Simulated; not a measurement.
The numbers below are computed, except where a source is named.
Pt III, configuration [Xe] 4f14 5d8. Level of theory: Dirac Kohn-Sham, LDA (Slater exchange, Perdew-Wang correlation), spin-unpolarised, spherical densities, point nucleus; open shells fill j = l - 1/2 first (a radial shooting solver on a logarithmic mesh with Libxc functionals).

Unscreened Slater integrals over Kohn-Sham orbitals (cm^-1). Large and small components are both included. Empty in this configuration: 6s1/2.

| integral | value |
|---|---|
| F0(5d5/2,5d5/2) | 125440 |
| F2(5d5/2,5d5/2) | 64619 |
| F4(5d5/2,5d5/2) | 42584 |
| F0(5d5/2,5d3/2) | 127620 |
| F2(5d5/2,5d3/2) | 65719 |
| G2(5d5/2,5d3/2) | 65634 |
| G4(5d5/2,5d3/2) | 43283 |
| F0(5d5/2,5p3/2) | 143900 |
| F2(5d5/2,5p3/2) | 70552 |
| G1(5d5/2,5p3/2) | 84954 |
| G3(5d5/2,5p3/2) | 52374 |
| F0(5d5/2,5p1/2) | 147730 |
| G3(5d5/2,5p1/2) | 47670 |
| F0(5d5/2,6s1/2) | 92678 |
| G2(5d5/2,6s1/2) | 24521 |
| F0(5d3/2,5d3/2) | 129940 |
| F2(5d3/2,5d3/2) | 67005 |
| F0(5d3/2,5p3/2) | 147340 |
| F2(5d3/2,5p3/2) | 73393 |
| G1(5d3/2,5p3/2) | 89925 |
| G3(5d3/2,5p3/2) | 55454 |
| F0(5d3/2,5p1/2) | 151530 |
| G1(5d3/2,5p1/2) | 82869 |
| F0(5d3/2,6s1/2) | 93389 |
| G2(5d3/2,6s1/2) | 22728 |
| F0(5p3/2,5p3/2) | 174820 |
| F2(5p3/2,5p3/2) | 93990 |
| F0(5p3/2,5p1/2) | 182440 |
| G2(5p3/2,5p1/2) | 95571 |
| F0(5p3/2,6s1/2) | 98132 |
| G1(5p3/2,6s1/2) | 8511.2 |
| F0(5p1/2,5p1/2) | 191520 |
| F0(5p1/2,6s1/2) | 99176 |
| G1(5p1/2,6s1/2) | 6578.3 |
| F0(6s1/2,6s1/2) | 79859 |

The run behind this took 0.17 s of wall time on one thread (processor not recorded).
